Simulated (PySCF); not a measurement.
H4O4P (SMILES O=P(O)(O)[OH2+]), charge +1, singlet, at a GFN2-xTB geometry. Base run: DF-PBE/aug-cc-pVDZ run with PySCF.

The PySCF input:
```python
from pyscf import gto, scf, dft
import numpy

mol = gto.Mole()
mol.atom = '''
    O     0.353403    1.406019   -0.687025
    P    -0.148925    0.222062   -0.050697
    O    -0.436129    0.142859    1.465607
    O    -1.148918   -0.743591   -0.709835
    O     1.292299   -0.976420   -0.053294
    H    -0.390848    0.983460    1.925291
    H    -1.323706   -0.580650   -1.639085
    H     2.179922   -0.588382   -0.153708
    H     1.283260   -1.776291    0.504339
'''
mol.basis = 'aug-cc-pvdz'
mol.charge = 1
mol.spin = 0
mol.verbose = 4
mol.build()
print('smallest overlap eigenvalue', numpy.linalg.eigvalsh(mol.intor('int1e_ovlp'))[0])

mf = dft.RKS(mol)
mf.xc = 'pbe'
mf = mf.density_fit(auxbasis='def2-universal-jkfit')
mf.kernel()
```

The base run was repeated with changes; each row names its change, and settings that it needs were set with it.

| change | ΔE vs base (µEh) | basis functions | orbitals kept | SCF cycles | outcome |
|---|---|---|---|---|---|
| base | 0.0 | 155 | 155 | 12 | converged |
| remove_linear_dep_ threshold = 1e-4 | 0.0 | 155 | 155 | 12 | converged |
| remove_linear_dep_ threshold = 1e-8 | 0.0 | 155 | 155 | 12 | converged |
| cart = on | -7666 | 165 | 165 | 12 | converged |
| remove_linear_dep_ threshold = 1e-6 | 0.0 | 155 | 155 | 12 | converged |
| remove_linear_dep_ threshold = 1e-2 | - | 155 | - | 50 | not converged |
| remove_linear_dep_ threshold = 1e-5 | 0.0 | 155 | 155 | 12 | converged |
| remove_linear_dep_ threshold = 1e-3 | - | 155 | - | 50 | not converged |
